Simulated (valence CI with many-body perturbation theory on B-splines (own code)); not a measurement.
# Forbidden lines of Fm¹⁹⁺

Method: configuration interaction combined with many-body perturbation theory (CI+MBPT): three valence electrons over a frozen Dirac-Fock core [Xe] 4f14 5d10, a basis of 8 s, 8 p, 9 d, 9 f, 6 g, 3 h, 2 i functions for each j, with the one-electron correlation potential Σ1 (screened to all orders), the two-electron term Σ2, the three-electron term Σ3, Breit, model QED; selected single and double excitations, second order for the rest, scaled by the run's own slope (own B-spline code, finite nucleus).

No measured levels were compared; by estimate terms of the open shell hold to a few per cent of their energy, and close levels can change places; configurations with another count of f electrons can be misplaced by thousands of cm⁻¹. Core correlation moves these levels by up to 16000 cm⁻¹, and in measured spectra 5 to 20 % of such shifts remained as error; rates that hang on mixing are uncertain with them.

Lines 1 to 20 of 20 in falling wavelength, among levels below 424470 cm⁻¹, chosen from the decays that carry over 1 % of a level's rate. Wavelengths and rates use the calculated energies, so an error of 4000 cm⁻¹ moves a line at 800.4 nm by 32 % and its rate by three times that or more. Electric multipoles are in the length gauge, E1 and E2 with the static RPA response of the core. S is in atomic units (e²a₀⁴ for E2 and M2, e²a₀⁶ for E3), for M1 in squared Bohr magnetons. Weak lines are less certain than strong ones. Lines between different terms over intervals too small for the method are left out, as are lines whose strength nearly cancels. The highest levels of a list are the least certain.

Levels are named by their leading jj configuration (3d3/2^4 stands for four electrons in 3d with j = 3/2), which in mixed levels can hold well under half, so a name can repeat and another be missing. Letters in brackets count levels of one name in rising energy.

| λ vac (nm) | Upper | Lower | Type | A (s⁻¹) | S (a.u.) |
| --- | --- | --- | --- | --- | --- |
| 800.4 | (5f5/2 5f7/2 6s) J=11/2 [b] | (5f5/2 5f7/2 6s) J=13/2 | M1 | 6.89e+00 | 1.57e+00 |
| 790.1 | (5f7/2^2 6s) J=13/2 | (5f5/2 5f7/2 6s) J=11/2 [b] | M1 | 7.44e+00 | 1.91e+00 |
| 656.8 | (5f5/2 5f7/2 6s) J=13/2 | (5f5/2 5f7/2 6s) J=11/2 [a] | M1 | 8.92e+01 | 1.31e+01 |
| 624.6 | (5f5/2 5f7/2 6s) J=11/2 [b] | (5f5/2 5f7/2 6s) J=9/2 [b] | M1 | 2.06e+01 | 2.24e+00 |
| 574.1 | (5f7/2^2 6s) J=11/2 | (5f5/2 5f7/2 6s) J=11/2 [b] | M1 | 3.69e+01 | 3.11e+00 |
| 515.4 | (5f5/2 5f7/2 6s) J=11/2 [a] | (5f5/2^2 6s) J=9/2 | M1 | 2.40e+02 | 1.46e+01 |
| 505.7 | (5f5/2 5f7/2^2) J=17/2 | (5f5/2 5f7/2^2) J=15/2 | M1 | 5.31e+01 | 4.59e+00 |
| 416.7 | (5f5/2 5f7/2 6s) J=11/2 [b] | (5f5/2 5f7/2 6s) J=9/2 [a] | M1 | 2.63e+01 | 8.45e-01 |
| 397.6 | (5f7/2^2 6s) J=13/2 | (5f5/2 5f7/2 6s) J=13/2 | M1 | 6.48e+01 | 2.11e+00 |
| 381.2 | (5f7/2 6s^2) J=7/2 | (5f5/2 6s^2) J=5/2 | M1 | 2.09e+02 | 3.44e+00 |
| 299.1 | (5f7/2^2 6s) J=11/2 | (5f5/2 5f7/2 6s) J=9/2 [b] | M1 | 1.86e+02 | 2.22e+00 |
| 260.5 | (5f5/2 5f7/2^2) J=17/2 | (5f5/2^2 5f7/2) J=15/2 | M1 | 1.12e+02 | 1.32e+00 |
| 247.7 | (5f7/2^2 6s) J=13/2 | (5f5/2 5f7/2 6s) J=11/2 [a] | M1 | 2.33e+02 | 1.84e+00 |
| 241.4 | (5f7/2^2 6s) J=11/2 | (5f5/2 5f7/2 6s) J=9/2 [a] | M1 | 1.90e+02 | 1.19e+00 |
| 221.5 | (5f7/2^2 6s) J=11/2 | (5f5/2 5f7/2 6s) J=11/2 [a] | M1 | 2.78e+01 | 1.34e-01 |
| 212.2 | (5f5/2 5f7/2 6s) J=11/2 [b] | (5f5/2^2 6s) J=9/2 | M1 | 6.65e+00 | 2.83e-02 |
| 154.9 | (5f7/2^2 6s) J=11/2 | (5f5/2^2 6s) J=9/2 | M1 | 2.34e+01 | 3.87e-02 |
| 113.3 | (6s^2 6p1/2) J=1/2 | (5f5/2 6s^2) J=5/2 | E2 | 1.79e+02 | 5.96e-01 |
| 37.06 | (6s^2 6p3/2) J=3/2 | (6s^2 6p1/2) J=1/2 | M1 | 1.62e+05 | 1.23e+00 |
| 30.14 | (6s^2 6p3/2) J=3/2 | (5f7/2 6s^2) J=7/2 | E2 | 1.12e+05 | 9.92e-01 |

Cost: the calculation behind this took 2.7 min of wall time on one thread of Intel Xeon at 2.3 GHz. The host was shared, so the time is rough.
